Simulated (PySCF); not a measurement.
How methods differ on the ionisation energy of Es(62+)

Es(62+) [Kr] 4d1 (2D) → Es(63+) [Kr] (1S), as a difference of total energies. Calculation: PySCF 2.14, in an even-tempered Gaussian basis (18 s from 9.8 bohr⁻², ratio 2.5; 14 p from 13 bohr⁻², ratio 2.5; 8 d from 13 bohr⁻², ratio 2.5; 4 f from 52 bohr⁻², ratio 2.7; 3 g from 77 bohr⁻², ratio 2.7); the spin-free X2C one-electron Hamiltonian (Gaussian nucleus). Correlated levels: outer shells: [Ar] 3d10 frozen; virtual orbitals above 40 to 60 times the deepest correlated orbital energy dropped. The calculations carry no spin-orbit coupling.

```json
{"method": "UHF", "ionisation energy (eV)": "4069.5"}
{"method": "LDA", "ionisation energy (eV)": "4072.7"}
{"method": "PBE", "ionisation energy (eV)": "4073.0"}
{"method": "PBE0", "ionisation energy (eV)": "4072.6"}
{"method": "r2SCAN", "ionisation energy (eV)": "4071.8"}
{"method": "MP2 (outer shells)", "ionisation energy (eV)": "4069.2"}
{"method": "SCS-MP2 (outer shells)", "ionisation energy (eV)": "4069.2"}
```

A first-order spin-orbit estimate (lowest level to lowest level, LS coupling) adds 51.993 eV.

Breit and QED terms and the two-electron picture change are absent.

First order in ζ underestimates the shift of j = l − 1/2 levels at high Z.

For comparison: 4120 ± 15 eV (theoretical estimate listed by NIST; NIST Atomic Spectra Database, ionization energies).
